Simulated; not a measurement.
Pulling on the O4–H5 bond in GaH5O2 (SMILES O.[OH][GaH2]) (multiplicity 1 held, fragments rigid). Energies count from the point at 0.961 Å.
Geometry at that point (charge 0, multiplicity 1):
```xyz
8

Ga     0.468    -0.260    -0.164
H      0.858    -1.557     0.621
H      1.422     0.769    -0.858
O     -1.265    -0.207    -0.820
H     -1.732    -1.046    -0.785
O     -0.441     1.072     1.325
H     -1.266     0.982     0.804
H     -0.162     1.994     1.264
```

Active spaces are followed from a long bond inwards.

Correlated levels freeze the cores. Filled d and f shells under p-block atoms count as core.

Codes used: the program. Each number belongs to the level named beside it.

Q: Estimate the energy at R = 3.075 Å that FIC-NEVPT4(SD) on CASSCF(4,3)/cc-pVTZ returns for this input.

A: 120.9 kcal/mol

Q: What energy at R = 3.075 Å does FIC-MRCISD on CASSCF(4,3)/cc-pVTZ give?

A: 117.0 kcal/mol

Doubts at one or more of the structures used: active orbitals that take no part (FIC-NEVPT4(SD) on CASSCF(4,3)/cc-pVTZ, FIC-MRCISD on CASSCF(4,3)/cc-pVTZ).
